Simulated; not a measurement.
Reaction (formal exchange of groups at a C–Zn bond): `Cl[CH2][ZnH]` + `CC(F)F` → `CC(F)(F)CCl` + `[ZnH2]`

Isolated molecules relaxed with PBE0-D4/def2-TZVP; ΔE leaves out vibrations. CBS: MP2 limit from def2 TZ/QZ plus the TZ coupled-cluster correction, frozen cores. Functionals use def2-TZVPP. B3LYP here is the variant with VWN-RPA as its local correlation; programs differ in this. Scalar relativity is left out up to krypton. Each species was taken in one conformer, which may not be the lowest.

```csv
level,ΔE (kJ/mol),difference from CCSD(T)/CBS
PBE-D4,7.8,0.7
r2SCAN-D4,3.1,-4.0
PBE0-D4,4.5,-2.6
B3LYP-D4,6.1,-1.0
ωB97X-V,-0.5,-7.6
ωB97M-V,0.0,-7.1
B2PLYP,10.4,3.3
PBE,12.7,5.6
r2SCAN,4.6,-2.5
PBE0,8.7,1.6
B3LYP,13.6,6.5
HF/def2-TZVPP,3.4,-3.7
MP2/def2-TZVPP,6.8,-0.3
SCS-MP2/def2-TZVPP,6.3,-0.8
CCSD/def2-TZVPP,3.7,-3.4
CCSD(T)/def2-TZVPP,3.1,-4.0
HF/def2-QZVPP,4.7,-2.4
MP2/def2-QZVPP,9.5,2.4
SCS-MP2/def2-QZVPP,8.9,1.8
HF/CBS(def2),4.9,-2.2
MP2/CBS(def2),10.8,3.7
CCSD/CBS(def2),7.7,0.6
CCSD(T)/CBS,7.1,0
```

Largest T1 diagnostic among the species: 0.016.

The D4 term adds −7.5 kJ/mol with B3LYP and −4.3 kJ/mol with PBE0; it sums over pairs of atoms, weighted by their polarisabilities, and B3LYP, whose exchange is more repulsive, gets the larger term. From PBE to PBE0 (25 % exact exchange), in def2-TZVPP and without D4, ΔE moves by −4.0 kJ/mol.

Wall-clock times of runs on species here (3 to 11 atoms): PBE-D4/def2-TZVPP single point (4 runs), 0.85 to 3 s each; r2SCAN-D4/def2-TZVPP single point (4 runs), 1.4 to 6 s each; PBE0-D4/def2-TZVP relaxation (4 runs), 3.4 to 27 s each; CCSD(T)/def2-TZVPP single point (2 runs), 63 s to 5.4 min each. They ran on 2 to 4 threads of Arm Neoverse V2 (where recorded). Some hosts were shared, and the program was a development build.
